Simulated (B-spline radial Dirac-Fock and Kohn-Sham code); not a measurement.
L3 emission of No⁺

System: No⁺, [Rn] 5f14 7s1.

These are calculated numbers from a radial B-spline solver; the model is independent-particle radiative and Coulomb Auger rates from relativistic LDA hole-state orbitals, with Dirac-Fock energies.

```
 line  multipole  energy (eV)  rate (s⁻¹)  share (%)
L3-M1         E1      14166.3    4.60e+14       5.24
L3-M2         E2      14611.7    6.19e+12     0.0704
L3-M3         E2      16138.5    5.76e+12     0.0655
L3-M4         E1      16819.9    6.57e+14       7.47
L3-M5         E1      17105.5    5.76e+15       65.5
L3-N1         E1      19747.3    1.20e+14       1.36
L3-N4         E1      20701.7    1.37e+14       1.56
L3-N5         E1      20775.7    1.28e+15       14.5
L3-N6         E2      21204.8    2.59e+12     0.0294
L3-N7         E2      21225.1    1.41e+13      0.160
L3-O1         E1      21356.5    3.33e+13      0.379
L3-O4         E1      21683.3    2.96e+13      0.337
L3-O5         E1      21699.5    2.75e+14       3.13
L3-P1         E1            –    6.64e+12     0.0755
L3-O7         E2      21846.4    2.02e+12     0.0230
```

The listed lines hold 99.9 % of the radiative rate. A dash stands for an energy that rests on an unreliable hole state. The radiative width is 5.78 eV in the length form and 5.87 eV in the velocity form; the two differ because the transition energies are not eigenvalue differences of the potential that gave the orbitals.
